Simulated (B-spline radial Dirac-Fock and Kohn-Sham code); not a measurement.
**Satellites and hypersatellites of the K lines of Cm⁴⁴⁺**

System: the Cm⁴⁴⁺ ion, configuration [Kr] 4d10 4f6.

The computed values come from a radial finite-basis atomic code: multi-electron Dirac-Fock with separately optimised hole states, Breit and Lamb-shift corrections added in first order. Each two-hole energy is an average over J within one jj subconfiguration, not an observable level; in light atoms, where LS coupling holds, the j-resolved values are not observed lines, and for a K spectator the Kα1 hypersatellite is nearly forbidden. No correlation.

Lines without a spectator: Kα2 (K-L2) 104588.3 eV, Kα1 (K-L3) 109272.9 eV, Kβ3 (K-M2) 122329.7 eV, Kβ1 (K-M3) 123442.8 eV. Shifts in eV with one spectator hole (a dash: not computed, or left out as unreliable):

| spectator hole | Kα2 | Kα1 | Kβ3 | Kβ1 |
| --- | --- | --- | --- | --- |
| K (1s) | +1516.3 | +1727.4 | +1995.5 | +2047.4 |
| L2 (2p1/2) | +220.4 | +326.4 | – | +552.0 |
| L3 (2p3/2) | +115.3 | +145.8 | +326.4 | – |
| M2 (3p1/2) | – | +58.4 | +98.1 | +118.3 |
| M3 (3p3/2) | +20.85 | – | +66.3 | +71.4 |
| M4 (3d3/2) | +6.15 | +4.41 | – | – |
| M5 (3d5/2) | -0.46 | +6.03 | – | – |
